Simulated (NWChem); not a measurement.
System meant: InNH$_{4}$OCl$_{2}$; SMILES of its parts N.[Cl][In]([Cl])[OH]

NWChem input:

```
start job
memory heap 200 mb stack 900 mb global 1100 mb
geometry units angstroms noautoz
  In    -0.116019     0.002862     0.166266
  Cl     1.050027     2.024352    -0.176675
  Cl     1.101265    -1.992562    -0.148441
  O     -1.758443    -0.009092     1.317714
  H     -1.585774     0.040081     2.263638
  N     -1.532425    -0.034246    -1.629134
  H     -2.462329    -0.038530    -1.203882
  H     -1.430395    -0.869696    -2.205634
  H     -1.448152     0.788223    -2.226760
end
basis spherical
  In library def2-svp
  Cl library def2-svp
  O library def2-svp
  H library def2-svp
  N library def2-svp
end
ecp
  In library def2-ecp
end
dft
  xc pbe0
  iterations 4
  mulliken
end
task dft energy
```

End of the output:

```
    Atom       Charge   Shell Charges
 -----------   ------   -------------------------------------------------------
    1 In  21    20.94   1.37  0.54  0.59  0.31  3.03  2.84  1.06  0.57  9.43  1.19
    2 Cl  17    17.10   2.00  1.96  1.05  0.80  5.82  2.24  3.23  0.01
    3 Cl  17    17.10   2.00  1.96  1.05  0.80  5.82  2.24  3.23  0.01
    4 O    8     8.31   1.97  0.90  0.64  2.67  2.12  0.01
    5 H    1     0.92   0.56  0.17  0.19
    6 N    7     6.95   1.97  0.69  0.41  2.21  1.65  0.03
    7 H    1     0.89   0.58  0.19  0.12
    8 H    1     0.89   0.58  0.19  0.12
    9 H    1     0.89   0.58  0.19  0.12

 center of mass
 --------------
 x =   0.05499151 y =  -0.00002483 z =   0.05916124

 moments of inertia (a.u.)
 ------------------
        1316.905173319229           0.000000000000           0.000000000000
           0.000000000000         942.732842239617          -0.000000000000
           0.000000000000          -0.000000000000        1651.120618765970

     Multipole analysis of the density
     ---------------------------------

     L   x y z        total         alpha         beta         nuclear
     -   - - -        -----         -----         ----         -------
     0   0 0 0     -0.000000    -37.000000    -37.000000     74.000000

     1   1 0 0     -1.441434     -4.114055     -4.114055      6.786675
     1   0 1 0      0.015301      0.016070      0.016070     -0.016839
     1   0 0 1     -1.276513      3.815328      3.815328     -8.907170

     2   2 0 0    -46.818279   -190.129344   -190.129344    333.440409
     2   1 1 0     -0.065327     -0.009466     -0.009466     -0.046395
     2   1 0 1      5.030981     -3.557071     -3.557071     12.145123
     2   0 2 0    -51.390388   -273.096748   -273.096748    494.803108
     2   0 1 1      0.173287     -0.058035     -0.058035      0.289356
     2   0 0 2    -33.982184   -106.936530   -106.936530    179.890876

 ------------------------------------------------------------------------
 dft energy failed                                                                                  0
 ------------------------------------------------------------------------
 ------------------------------------------------------------------------
  current input line :
    29: task dft energy
 ------------------------------------------------------------------------
 ------------------------------------------------------------------------
 This type of error is most commonly associated with calculations not reaching convergence criteria
 ------------------------------------------------------------------------
 For more information see the NWChem manual at https://nwchemgit.github.io

0:dft energy failed:Received an Error in Communication
```

**Question.** Find the fault in this run and fix the input.

**Answer.** The run did not converge; its last values are not results. Cause: the SCF was allowed too few iterations. This input runs:
```
start job
memory heap 200 mb stack 900 mb global 1100 mb
geometry units angstroms noautoz
  In    -0.116019     0.002862     0.166266
  Cl     1.050027     2.024352    -0.176675
  Cl     1.101265    -1.992562    -0.148441
  O     -1.758443    -0.009092     1.317714
  H     -1.585774     0.040081     2.263638
  N     -1.532425    -0.034246    -1.629134
  H     -2.462329    -0.038530    -1.203882
  H     -1.430395    -0.869696    -2.205634
  H     -1.448152     0.788223    -2.226760
end
basis spherical
  * library def2-svp
end
ecp
  In library def2-ecp
end
dft
  xc pbe0
  iterations 150
  mulliken
end
task dft energy
```
It converges to -1242.22868 Ha (PBE0/def2-SVP with def2 effective core potentials on In).
